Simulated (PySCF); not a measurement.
Species: Nb(C5H4Me)2(OH)2, C12H16NbO2 (doublet state).
Bonds: Nb1–C2, Nb1–C4, Nb1–C5, Nb1–C6, Nb1–C7, Nb1–C15, Nb1–C17, Nb1–C18, Nb1–C19, Nb1–C20, Nb1–O28, Nb1–O30, C2–C3, C2–C4, C2–C7, C4–C5, C5–C6, C6–C7, C15–C16, C15–C17, C15–C20, C17–C18, C18–C19, C19–C20. Hydrogens: H8, H9, H10 on C3; H11 on C4; H12 on C5; H13 on C6; H14 on C7; H21, H22, H23 on C16; H24 on C17; H25 on C18; H26 on C19; H27 on C20; H29 on O28; H31 on O30.

Method: PBE0-D3(BJ)/def2-SVP geometry optimisation, gas phase, def2 core potentials past Kr in PySCF 2.14.0.

What internal coordinates does the optimisation give?

```tsv
bond	length (bohr)
Nb1–C2, Nb1–C15	4.789
Nb1–C4, Nb1–C17	4.677
Nb1–C5, Nb1–C18	4.549
Nb1–C6, Nb1–C19	4.503
Nb1–C7, Nb1–C20	4.594
Nb1–O28, Nb1–O30	3.766
C2–C3, C15–C16	2.812
C2–C4 and 3 like bonds	2.677
C3–H8 and 5 like bonds	2.080
C4–C5 and 3 like bonds	2.689
C4–H11 and 3 like bonds	2.058
C5–C6, C18–C19	2.674
C5–H12 and 3 like bonds	2.057
O28–H29, O30–H31	1.822
```

Bonds in one row agree within 0.02 bohr and their mean is given. A selection of angles:
```tsv
angle	degrees
C2–Nb1–C4	32.8
C2–Nb1–C5	55.5
C2–Nb1–C15	169.2
C2–Nb1–C17	136.6
C2–Nb1–C18	114.6
C2–Nb1–C19	119.0
C2–Nb1–C20	147.9
C2–Nb1–O28	78.3
C2–Nb1–O30	110.3
C4–Nb1–C5	33.9
C4–Nb1–C6	56.5
C4–Nb1–C7	55.4
C4–Nb1–C15	136.5
C4–Nb1–C17	105.2
C4–Nb1–C18	82.4
C4–Nb1–C19	96.1
C4–Nb1–C20	130.4
C4–Nb1–O28	99.8
C4–Nb1–O30	137.0
C5–Nb1–C6	34.4
C5–Nb1–C17	82.6
C5–Nb1–C18	75.5
C5–Nb1–C19	104.4
C5–Nb1–C20	131.5
C5–Nb1–O28	132.3
C5–Nb1–O30	119.5
C6–Nb1–C18	104.5
C6–Nb1–C19	137.3
C6–Nb1–C20	151.3
C6–Nb1–O28	126.6
C6–Nb1–O30	86.3
C7–Nb1–C15	148.6
C7–Nb1–C17	130.9
C7–Nb1–C20	172.2
C7–Nb1–O28	92.2
C7–Nb1–O30	81.9
C19–Nb1–O28	86.7
C20–Nb1–O30	92.6
O28–Nb1–O30	85.1
Nb1–C2–C3	121.5
Nb1–C2–C4	71.4
Nb1–C2–C7	69.4
C3–C2–C4	126.4
C4–C2–C7	107.0
H29–O28–Nb1	116.4
H31–O30–Nb1	116.3
```

Torsions: C4–Nb1–C2–C3 -122° (anticlinal); C2–Nb1–C5–C4 36° (synclinal); C2–Nb1–C6–C5 77° (synclinal); C2–Nb1–C17–C15 176° (antiperiplanar); C2–Nb1–C18–C17 -139° (anticlinal); C2–Nb1–C19–C18 -92° (anticlinal); C2–Nb1–C20–C15 -160° (antiperiplanar); H29–O28–Nb1–C2 99° (anticlinal); H31–O30–Nb1–C2 -88° (synclinal). The mirror-image conformer, all signs reversed, is as good.

Of the pairs four or more bonds apart, H21···O30 is among the closest relative to their van der Waals radii: 2.20 Å, 81 % of the sum of Bondi's values. O28 (oxygen bonded to Nb and H) is bent (angle 116.4°). Nb1 (niobium bonded to 10 C and 2 O) has angles from 32.8° to 172.2°. The C–Nb distances run from 2.381 Å (Nb1–C6) to 2.537 Å (Nb1–C15), a spread of 0.156 Å. The C–C distances run from 1.415 Å (C18–C19) to 1.488 Å (C15–C16), a spread of 0.073 Å.

Point group: near C2, missed by 0.11 Å at most; the miss may be what the optimiser left on a soft mode. No PBE0-D3(BJ)/def2-SVP frequencies stand behind this structure, so it isn't proved a minimum. ⟨S²⟩ = 0.754 (exact for a doublet: 0.75).

Time: 63 min of wall time; peak memory 2.4 GiB. Hardware: Arm Neoverse V2, one thread, shared host with 96 logical CPUs at a one-minute load of 34. These figures are those of the optimisation.
